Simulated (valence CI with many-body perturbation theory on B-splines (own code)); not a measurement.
## Pa60+: magnetic and hyperfine properties of the levels

Computed by relativistic CI+MBPT: three valence electrons over a frozen Dirac-Fock core [Ar] 3d10, radial functions for each j: 11 s, 11 p, 10 d, 8 f, 5 g, 2 h, with the one-electron correlation potential Σ1, the two-electron term Σ2, the three-electron term Σ3, Breit, model QED; selected CI, second order for the rest, scaled by the run's own slope (own B-spline code, finite nucleus).

No measured spectrum was set against this ion. As an estimate, large intervals hold to a few tenths of a per cent, small ones and those within an open d or f shell to about a per cent.

A/g_I is the dipole constant over the nuclear g factor μ/I (μ in nuclear magnetons, uniformly magnetised nucleus), B/Q the quadrupole constant per barn. Both hold the static response of the core; the bare values leave it out. Large factors of s and p1/2 electrons are usually good to 5 to 10 %; those of open d and f shells near neutrality can be off by tens of per cent, and small factors of p3/2, d and f electrons come from cancelling terms and can be off by a factor of two or in sign, in half-filled shells by more. B is blank for J = 1/2, where it vanishes, and for nearly pure S terms. Energies count from the lowest level.

Levels are named by their leading jj configuration (3d3/2^4 stands for four electrons in 3d with j = 3/2), which in mixed levels can hold well under half, so a name can repeat and another be missing. Letters in brackets count levels of one name in rising energy.

```csv
Level,E (× 10³ cm⁻¹),g,A/g_I (MHz),A/g_I bare,B/Q (MHz/b),B/Q bare
(4s^2 4p1/2) J=1/2,0.00,0.653,1790000,1740000,,
(4s 4p1/2^2) J=1/2,1164.8,2.083,5090000,4960000,,
(4s^2 4p3/2) J=3/2,2402.0,1.325,137000,132000,292000,285000
(4s 4p1/2 4p3/2) J=3/2 [a],3412.4,1.633,1090000,1060000,237000,231000
(4s 4p1/2 4p3/2) J=5/2,3507.6,1.337,1450000,1410000,245000,239000
(4s 4p1/2 4p3/2) J=3/2 [b],3634.3,1.003,81400,78700,153000,149000
(4s 4p1/2 4p3/2) J=1/2,3654.1,1.281,-2030000,-1980000,,
(4s^2 4d3/2) J=3/2,4212.3,0.803,52300,53100,52000,51700
(4s^2 4d5/2) J=5/2,4687.8,1.197,43700,43900,52300,51700
(4p1/2^2 4p3/2) J=3/2,4791.9,1.315,144000,140000,275000,268000
(4s 4p1/2 4d3/2) J=3/2 [a],5132.7,0.508,-442000,-429000,54900,54200
(4s 4p1/2 4d3/2) J=5/2,5221.9,1.022,1400000,1360000,29600,29800
(4s 4p1/2 4d3/2) J=1/2,5362.6,0.414,-2180000,-2120000,,
(4s 4p1/2 4d3/2) J=3/2 [b],5387.0,1.260,1390000,1350000,36300,35600
(4s 4p1/2 4d5/2) J=5/2 [a],5714.2,1.360,483000,472000,53300,52500
(4s 4p1/2 4d5/2) J=7/2,5784.5,1.237,993000,968000,19900,20100
(4s 4p1/2 4d5/2) J=5/2 [b],5849.1,1.032,-16300,-14000,59800,58800
(4s 4p1/2 4d5/2) J=3/2,5867.3,1.111,-1250000,-1220000,25000,24800
(4s 4p3/2^2) J=5/2,5870.8,1.440,1130000,1100000,53200,51900
(4s 4p3/2^2) J=1/2,6052.4,1.944,5130000,4990000,,
(4s 4p3/2^2) J=3/2,6086.9,1.194,-856000,-834000,-39500,-38700
(4p1/2^2 4d3/2) J=3/2,6475.5,0.780,69100,67600,53100,52700
(4s^2 4f5/2) J=5/2,6539.4,0.851,7500,9020,19300,17600
(4s^2 4f7/2) J=7/2,6695.1,1.138,19100,19800,18500,15900
(4p1/2^2 4d5/2) J=5/2,7039.3,1.190,4490,7330,44500,44000
(4p1/2 4p3/2^2) J=3/2,7151.9,1.442,-183000,-178000,16200,15800
(4p1/2 4p3/2^2) J=5/2,7165.5,1.180,486000,472000,14900,14600
(4p1/2 4p3/2^2) J=1/2,7250.9,0.657,1790000,1740000,,
(4s 4p1/2 4f5/2) J=5/2 [a],7559.7,0.709,-296000,-287000,15100,13500
(4s 4p3/2 4d3/2) J=3/2 [a],7626.6,1.289,600000,584000,-4300,-4730
(4s 4p3/2 4d3/2) J=1/2 [a],7628.2,2.246,2480000,2410000,,
(4s 4p3/2 4d3/2) J=5/2 [a],7630.7,1.236,740000,720000,107000,104000
(4s 4p1/2 4f5/2) J=7/2,7631.5,0.999,957000,932000,-11300,-12300
(4s 4p3/2 4d3/2) J=7/2,7673.6,1.229,806000,785000,314000,307000
(4s 4p1/2 4f5/2) J=5/2 [b],7680.4,1.058,670000,653000,38300,36500
(4s 4p1/2 4f5/2) J=3/2,7686.7,0.642,-1350000,-1310000,-2270,-2910
(4s 4p1/2 4f7/2) J=7/2 [a],7729.9,1.219,235000,230000,11500,9020
(4s 4p3/2 4d3/2) J=3/2 [b],7801.3,0.979,219000,214000,-157000,-153000
(4s 4p1/2 4f7/2) J=9/2,7805.6,1.185,770000,751000,-22900,-24500
(4s 4p1/2 4f7/2) J=7/2 [b],7831.7,1.058,31700,32500,43500,40500
```

(1) Take the isotope of mass number 231, with I = 3/2, μ = 1.99 μN and Q = -1.72 b. What is the hyperfine structure of (4s^2 4d3/2) J=3/2?

Results:

(1) From the table A = 69400 MHz, B = -89500 MHz. Shifts from the centre of gravity in MHz: F = 0: -372000, F = 1: -213000, F = 2: 15100, F = 3: 134000.

The run behind this needed 1.7 min (wall time) on one thread of Arm Neoverse V1. The host was shared, so the time is rough.
